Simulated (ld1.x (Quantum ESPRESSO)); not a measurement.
**Pseudopotential generation for polonium (Po): RRKJ, Wu–Cohen, scalar-relativistic.**

* Element: polonium (Po)
* Generator: ld1.x (Quantum ESPRESSO) 7.5
* Type: norm-conserving RRKJ (Kleinman–Bylander form)
* Functional: Wu–Cohen
* Relativity: scalar-relativistic
* Frozen core: [Xe] 4f14 5d10
* Valence charge: 6
* Reference configuration: 6s2 6p4
* Partial waves: 6s (bound): rc 1.90 bohr; 6d channel at 0.35 Ry: rc 2.55 bohr; 6p (bound): rc 2.45 bohr
* Local potential: the p channel
* Core correction: none

(1) Does the generator finish with these settings?

Results:

(1) No. ld1.x (Quantum ESPRESSO) 7.5 stopped with "compute_chi: n is too large": near the origin the numerical χ = (ε − T − V_loc)φ did not join its small-r series within 0.05 bohr.

Cost: the calculation behind this lasted 0.11 s of wall time on one thread (processor not recorded).
